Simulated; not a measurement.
Reactions of C3H9BS (`CCB(C)S`).

Isolated molecules relaxed with PBE0-D4/def2-TZVP; ΔE leaves out vibrations. CCSD(T)/CBS adds triple-zeta CCSD(T) − MP2 to the extrapolated MP2 energy (def2 sets, frozen cores). This one scheme is used for every species, atoms too. For atomizations the MP2-based limit and the directly extrapolated one differ by several kJ/mol either way, and by 10 to 25 for some Ge, Se and Sn compounds, so smaller differences from it don't rank the levels. No spin–orbit coupling; open shells (•) take unrestricted orbitals. Spin–orbit coupling would lower the free atoms: a little for B, C, S. Each species was taken in one conformer, which may not be the lowest.

Q: Order these by ΔE at CCSD(T)/CBS, lowest first. (An estimate is asked.)
A. `CCB(C)S` + SiH₄ → `CCB(C)[SiH3]` + H₂S
B. `CCB(C)S` → `C[B]CC`• + `[SH]`•
C. `CCB(C)S` → B• + 3 C• + 9 H• + S•
D. `CCB(C)S` + H–F → `CCB(C)F` + H₂S
E. `CCB(C)S` + H–F → `CCB(F)S` + CH₄
F. `CCB(C)S` + `C=N` → `C=NCC` + `CBS`
G. `CCB(C)S` + NH₃ → `CCB(N)S` + CH₄
H. `CCB(C)S` + H₂O → `CCB(C)O` + H₂S

A: E (-126.9 kJ/mol), G (-107.6 kJ/mol), D (-55.5 kJ/mol), H (-46.0 kJ/mol), F (+46.6 kJ/mol), A (+117.6 kJ/mol), B (+479.4 kJ/mol), C (+5349.7 kJ/mol).

Largest T1 diagnostic: 0.014, for B•.

Wall times of runs on species here (2 to 16 atoms): PBE0-D4/def2-TZVP relaxation (17 runs), 0.6 s to 2.1 min each; PBE0-D4/def2-TZVP vibrational analysis (16 runs), 0.8 s to 4.9 min each. They ran on 2 to 4 threads of various AMD EPYC, Arm Neoverse and Intel Xeon processors (where recorded). Some hosts were shared, so the times are rough. The program was a development build.
